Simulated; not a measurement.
`N#CB(N)O`, relaxed with RKS PBE-D4/def2-SVP from a rough embedded geometry. The force threshold is 0.03 eV/Å; the program also tests the step.

Charge 0, multiplicity 1.

Start:

```xyz
8

N     1.512   -0.309   -2.410
C     0.887   -0.266   -1.358
B     0.072   -0.212   -0.027
N     0.134    1.140    0.745
O    -0.659   -1.362    0.409
H     0.465    0.841    1.741
H    -0.876    1.394    0.883
H    -1.534   -1.225    0.018
```

| step | energy (eV) | largest force (eV/Å) | largest move (Å) |
| --- | --- | --- | --- |
| 1 | -6776.6787 | 3.303 | 0.000 |
| 2 | -6777.0178 | 1.127 | 0.058 |
| 3 | -6777.0796 | 0.623 | 0.081 |
| 4 | -6777.1787 | 1.157 | 0.113 |
| 5 | -6777.3500 | 2.171 | 0.195 |
| 6 | -6777.6621 | 2.170 | 0.199 |
| 7 | -6778.0034 | 2.906 | 0.197 |
| 8 | -6778.3994 | 0.997 | 0.200 |
| 9 | -6778.5453 | 0.681 | 0.200 |
| 10 | -6778.5962 | 1.022 | 0.125 |
| 11 | -6778.6152 | 0.529 | 0.064 |
| 12 | -6778.6226 | 0.264 | 0.034 |
| 13 | -6778.6250 | 0.015 | 0.013 |

End:

```xyz
8

N     1.587   -0.476   -2.049
C     0.845   -0.313   -1.155
B    -0.170   -0.129    0.025
N     0.039    0.908    0.949
O    -1.249   -0.970    0.152
H     0.823    1.554    0.895
H    -0.594    1.067    1.733
H    -1.282   -1.642   -0.550
```

Hardware: 2 threads of an Arm Neoverse V1 on a shared host. Wall time 19 s, peak host memory 0.14 GiB.
